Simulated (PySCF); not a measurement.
C₂H₇ClOSi. Atoms are numbered in the order given.

```xyz
12

O     -2.3881     0.4520     1.0527
C     -2.2358    -0.2849    -0.1516
C     -0.8875    -0.0050    -0.8166
Si     0.4918     0.0237     0.4750
Cl     2.3172    -0.1488    -0.5349
H     -2.4322     1.3920     0.8300
H     -2.2934    -1.3450     0.1421
H     -3.0757    -0.0989    -0.8489
H     -0.6540    -0.7652    -1.5810
H     -0.8932     0.9682    -1.3401
H      0.3736    -1.1319     1.4012
H      0.5438     1.3020     1.2288
```
Charge 0, spin multiplicity 1.

The structure is a stationary point at B3LYP-D3(BJ)/def2-SVP. Other conformers were not sampled.

Vertical ionisation energy (IE) and electron affinity (EA) in eV. Rows of orbital energies are one-electron estimates. Where ΔSCF, EOM or ADC give a negative EA the extra electron is unbound and the value depends on the basis.

```
level                                           IE     EA
--------------------------------------------  ----  -----
−ε(HOMO), −ε(LUMO), M06-2X/def2-TZVP (PySCF)  9.54  -0.94
−ε(HOMO), −ε(LUMO), PBE/def2-TZVP (PySCF)        ?      ?
```

Task: Fill in the missing entries. (The exact figures need the calculation; the answer reports its results.)

Result: 
- −ε(HOMO), −ε(LUMO), PBE/def2-TZVP (PySCF), IE: 6.65
- −ε(HOMO), −ε(LUMO), PBE/def2-TZVP (PySCF), EA: 0.65
